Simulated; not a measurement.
`C[CH]([GaH2])O[SiH2][GeH3]` + NH₃ → `N[SiH2][GeH3]` + `C[CH](O)[GaH2]`  (ligand exchange at the Si–O bond)

Program: an electronic-structure code. Geometries: PBE0-D4/def2-TZVP. ΔE: electronic, gas phase. CCSD(T)/CBS adds triple-zeta CCSD(T) − MP2 to the extrapolated MP2 energy (def2 sets, frozen cores). This one scheme is used for every species. Functionals use def2-TZVPP. B3LYP here is the variant with VWN-RPA as its local correlation; programs differ in this. HSE06 is defined as in plane-wave codes. For Ga, Ge outer-core shells are correlated without core-valence functions, which leaves a few kJ/mol of doubt a bond. Scalar relativity is left out up to krypton. One conformer a species, not always the lowest. Close contacts that the SMILES don't draw, and that count in the energies: O···Ga 2.40 Å in `C[CH]([GaH2])O[SiH2][GeH3]`; Ga···O 2.32 Å in `C[CH](O)[GaH2]`.

`C[CH]([GaH2])O[SiH2][GeH3]`:

Cartesian coordinates in Å:
```
C 0.505 -1.008 1.569
C 0.271 0.369 1.011
Ga -0.540 1.798 2.124
O -0.937 0.427 0.196
Si -1.152 -0.351 -1.250
Ge 0.836 -0.272 -2.567
H -0.339 -1.341 2.178
H 1.397 -1.004 2.201
H 0.668 -1.752 0.779
H 1.120 0.693 0.398
H -1.511 1.354 3.274
H -0.365 3.296 1.696
H -1.542 -1.775 -1.048
H -2.271 0.351 -1.927
H 1.344 1.170 -2.739
H 0.549 -0.852 -3.962
H 1.967 -1.104 -1.935
```

NH₃:

Z-matrix (Å, degrees):
```
N
H 1 1.013
H 1 1.013 2 107.1
H 1 1.013 2 107.1 3 -114.5
```

`N[SiH2][GeH3]`:

```xyz
10

N    -0.119    1.749   -0.419
Si   -0.822    0.310    0.216
Ge    0.755   -1.457   -0.007
H     0.795    2.038   -0.110
H    -0.703    2.550   -0.604
H    -2.046    0.024   -0.580
H    -1.245    0.372    1.649
H     2.097   -1.062    0.641
H     1.029   -1.792   -1.483
H     0.258   -2.732    0.696
```

`C[CH](O)[GaH2]`:

```xyz
11

C     0.685   -0.987   -0.742
C    -0.500   -0.257   -0.179
O    -0.628    1.103   -0.736
Ga   -0.475    0.699    1.546
H     0.724   -2.001   -0.338
H     0.632   -1.064   -1.835
H     1.628   -0.497   -0.476
H    -1.433   -0.758   -0.436
H     0.244    1.387   -1.028
H     0.924    1.302    1.938
H    -1.802    1.072    2.286
```

| level | ΔE (kJ/mol) |
| --- | --- |
| B3LYP-D4 | 51.2 |
| HSE06-D4 | 42.1 |
| BHLYP-D4 | 55.5 |
| PBE-QIDH | 42.3 |
| r2SCAN | 38.4 |
| B3LYP | 37.9 |
| HF/CBS(def2) | 49.6 |
| MP2/CBS(def2) | 49.1 |

What does CCSD(T)/CBS give? (Estimate.)

The calculation gave: +47.8 kJ/mol. The listed levels differ from it by 3.4, -5.7, 7.7, -5.5, -9.4, -9.9, 1.8, 1.3 kJ/mol.

Largest T1 diagnostic among the species: 0.013.

From BLYP to BHLYP (50 % exact exchange), in def2-TZVPP and without D4, ΔE moves by +8.5 kJ/mol. Leaving LDA and LC-ωPBE aside and taking each functional with its dispersion term where it has one, the values, not all of them listed here, spread over 16.4 kJ/mol, from PBE-D4 to BHLYP-D4. The D4 term adds +13.3 kJ/mol with B3LYP and +8.2 kJ/mol with PBE0; it sums over pairs of atoms, weighted by their polarisabilities, and B3LYP, whose exchange is more repulsive, gets the larger term.

CCSD(T)/CBS has its own doubt, a few kJ/mol and more with outer-core shells, so smaller differences from it don't rank the levels.

Wall-clock times of runs on species here (4 to 17 atoms): PBE-D4/def2-TZVPP single point (4 runs), 1.1 to 8.5 s each on 2 threads, plus one NVIDIA H100 GPU for one of the runs; LC-wPBE/def2-TZVPP single point (4 runs), 0.75 to 10 s each on 2 threads, plus one NVIDIA H100 GPU for one of the runs; BHLYP-D4/def2-TZVPP single point (4 runs), 0.97 to 5 s each on 2 threads, plus one NVIDIA H100 GPU for one of the runs; B3LYP-D4/def2-TZVPP single point (4 runs), 0.83 to 7.5 s each on 2 threads, plus one NVIDIA H100 GPU for one of the runs; PBE0-D4/def2-TZVP relaxation (4 runs), 2.4 to 89 s each on 2 threads, plus one NVIDIA H100 GPU for 2 of the runs; PBE0-D4/def2-TZVP vibrational analysis (3 runs), 7.5 s to 2.5 min each on 2 threads, plus one NVIDIA H100 GPU for one of the runs. They ran on AMD EPYC 7R13 or Arm Neoverse V1. The hosts and some GPUs were shared, and the program was a development build.
